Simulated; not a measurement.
Values are calculated unless marked as measured or tabulated.
All-electron atom: Np II in [Rn] 5f4 6d1 7p1 (not the ground configuration). Code: a radial shooting solver on a logarithmic mesh with Libxc functionals. Model: Dirac Kohn-Sham, PBE, spin-unpolarised, spherical densities, finite nucleus; open shells fill j = l - 1/2 first; Fermi nuclear charge, rms radius 5.7436 fm.

Normalised radial functions P(r) = r R(r) (large component), r in bohr:

```
   r/bohr * 6s1/2, o 5f7/2, + 7p1/2 (the largest magnitude, 1.01, reaches the edge; | marks zero, & curves that meet)
 0.001416                             & *
 0.001674                             & *
 0.001965                             &  *
 0.002306                             &  *
 0.002706                             &  *
 0.003201                             &  *
 0.003756                             &  *
 0.004408                             &   *
 0.005173                             &   *
  0.00612                             o+ *
 0.007181                             o+ *
 0.008427                             o+ *
  0.00989                             o+*
   0.0117                             o+*
  0.01373                             o&
  0.01611                             &+
  0.01891                           * o+
  0.02219                          *  o+
  0.02625                         *   o+
   0.0308                        *    o+
  0.03614                        *    o+
  0.04241                        *    o+
  0.05017                          *  +o
  0.05888                            &|o
   0.0691                            +| &
  0.08108                           + |  o *
  0.09592                           + |   o  *
   0.1126                           + |    o *
   0.1321                            +|    * o
    0.155                             +*       o
   0.1834                        *    | +        o
   0.2152                    *        |  +        o
   0.2525                   *         |  +        o
   0.2963                      *      | +       o
   0.3505                             &      o
   0.4114                           + | o     *
   0.4827                         &   |             *
   0.5665                  o      +   |              *
   0.6648             o            +  |        *
   0.7864        o                  * +
   0.9229      o        *             |  +
    1.083     o*                      |     +
    1.271  *    o                     |      +
    1.503   *     o                   |     +
    1.764        *   o                | +
     2.07               *o          + |
     2.43                   o *+      |
    2.874                  +   o  *   |
    3.373               +        o  * |
    3.958              +           o *|
    4.645               +           o *
    5.494                  +         o*
    6.448                     +       &
    7.566                        +    &
    8.879                          +  &
     10.5                            +&
    12.33                             &
    14.46                             &
```

6s1/2: eigenvalue -56.374 eV, 5 radial nodes at r = 0.0151, 0.0623, 0.160, 0.353, 0.764 bohr, <r> = 1.44 bohr, 90 % of the charge inside 2.05 bohr. 5f7/2 (empty): eigenvalue -10.436 eV, 1 radial node at r = 0.432 bohr, <r> = 1.43 bohr, 90 % of the charge inside 2.33 bohr. 7p1/2: eigenvalue -6.577 eV, 5 radial nodes at r = 0.0514, 0.152, 0.352, 0.782, 1.93 bohr, <r> = 4.52 bohr, 90 % of the charge inside 6.55 bohr.

Time and hardware: the run behind this took 0.24 s (wall time) on one thread (processor not recorded).
